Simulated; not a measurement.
Species: the dubnium ion Db12+. Configuration: [Rn] 5f7. Calculated with a radial shooting solver on a logarithmic mesh with Libxc functionals: Dirac Kohn-Sham, PBE, spin-unpolarised, spherical densities, point nucleus; open shells are shared between the two j in proportion to 2j + 1.

Spin-orbit splittings of the eigenvalues, e(l+1/2) - e(l-1/2), with zeta = 2 splitting/(2l+1) and mean radii in bohr:

shell,occ.,splitting (eV),zeta (eV),<r> j=l-1/2,<r> j=l+1/2
2p,6,7592,5062,0.03589,0.04810
3p,6,1809,1206,0.1111,0.1328
3d,10,331.7,132.7,0.1136,0.1197
4p,6,502.7,335.2,0.2529,0.2935
4d,10,86.08,34.43,0.2859,0.2971
4f,14,24.64,7.041,0.2775,0.2828
5p,6,139.1,92.74,0.5240,0.6028
5d,10,21.04,8.415,0.6419,0.6654
5f,7,4.402,1.258,0.7705,0.7836
6p,6,35.36,23.57,1.067,1.215

Timing: the calculation behind this took 0.23 s of wall time on one thread (processor not recorded).
